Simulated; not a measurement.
The gradient vanishes at this geometry of H4Ru, reached from a start meant as RuH4.

```xyz
5

Ru    -0.3401     0.0189    -0.5442
H      0.2125    -1.0250     0.6618
H      1.0356     0.5283    -0.0124
H     -0.1843     1.6213    -0.7939
H     -0.7237    -1.1435     0.6887
```
Charge 0, spin multiplicity 3.

Question: Is this stationary point a minimum or a saddle point for PBE/def2-TZVP with def2 ECPs, unrestricted? Give the evidence from the Hessian.

Answer: Minimum. Modes (cm⁻¹): 391, 470, 736, 756, 836, 1728, 1918, 2133, 2280. At this level the state lies 14.9 kcal/mol above the end found at multiplicity 1. At this point <S²> = 2.01. Spin–orbit coupling is left out, which matters for heavy atoms.
